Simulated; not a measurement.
`C[CH](C)[Ga]([OH])[SH]` + `O[SiH](F)F` → `CC(C)O[SiH](F)F` + `[OH][GaH][SH]`  (substitution at a C–Ga bond)

Gas-phase electronic energies from the program, PBE0-D4/def2-TZVP geometries. CCSD(T)/CBS adds triple-zeta CCSD(T) − MP2 to the extrapolated MP2 energy (def2 sets, frozen cores). DFT in def2-TZVPP. For Ga outer-core shells are correlated without core-valence functions, which leaves a few kJ/mol of doubt a bond. Scalar relativity is left out up to krypton. One conformer a species, not always the lowest.

| level | ΔE (eV) |
| --- | --- |
| ωB97M-V | 0.46 |
| PBE | 0.51 |

Q: What does CCSD(T)/CBS give? (An estimate is asked.)

A: Computed: +0.59 eV. The listed levels differ from it by -0.13, -0.08 eV.

Largest T1 diagnostic among the species: 0.014.

In def2-TZVPP, CCSD(T) changes the Hartree–Fock value by +0.28 eV (the triples alone add +0.03 eV) and MP2 changes it by +0.38 eV.

CCSD(T)/CBS has its own doubt, a few kJ/mol and more with outer-core shells, so smaller differences from it don't rank the levels.

Wall-clock times of runs on species here: PBE0-D4/def2-TZVP vibrational analysis (2 runs), 49 to 51 s each. They ran on 2 threads (processor not recorded). Development build of the program.
